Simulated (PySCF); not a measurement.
C8H11P.
SMILES: `C(C#C)[P@]1(=C)C(=C1)CC`

Torsions of this conformer, `[CH:1]#[C:2][CH2:3][P@@:4]1(=[CH2:5])[CH:6]=[C:7]1[CH2:8][CH3:9]`: C2–C3–P4–C5 164°, C6–C7–C8–C9 3°.

The closed-shell ground state was solved at several levels (PySCF, density fitting, gas phase, non-relativistic). Isolated species at its PBE0-D3(BJ)/def2-SVP geometry (one conformer only).

```json
{"level": "wB97X-D/def2-SVPD", "basis functions": "272", "total energy (Eh)": "-652.1978", "HOMO (eV)": "-6.86", "LUMO (eV)": "1.47", "gap (eV)": "8.33", "dipole (D)": "2.80"}
{"level": "PBE0/pcSseg-1", "basis functions": "215", "total energy (Eh)": "-652.0652", "HOMO (eV)": "-5.08", "LUMO (eV)": "-0.27", "gap (eV)": "4.81", "dipole (D)": "2.68"}
```

Problem. What might KT2/pcSseg-1 (215 basis functions) give for the same quantities?

Solution. Total energy -660.9935 Eh, HOMO -4.11 eV, LUMO -1.25 eV, gap 2.86 eV, dipole 2.49 D.

Problem. Over all these levels, which gives the widest orbital gap and which the narrowest?

Solution. wB97X-D/def2-SVPD (range-separated hybrid) has the widest, 8.33 eV, and KT2/pcSseg-1 (GGA) the narrowest, 2.86 eV. Functional and basis both differ between the two, so the spread mixes both effects.

Problem. How far do the dipole and the HOMO energy spread over the levels?

Solution. The dipole runs from 2.49 to 2.80 D (mean 2.66 D) and the HOMO from -6.86 to -4.11 eV.

Note: wB97X-D ran without an empirical dispersion term, which enters the total energy and its gradient alone.

Wall time of the runs with 20 atoms in the input: PBE0/pcSseg-1 NMR shielding, 36 s; KT2/pcSseg-1 NMR shielding, 47 s; TDDFT wB97X-D/def2-SVPD, 2.1 min. They ran on one thread of Arm Neoverse V2. The times give a sense of scale, and aren't a controlled comparison. The hosts were shared with other jobs.
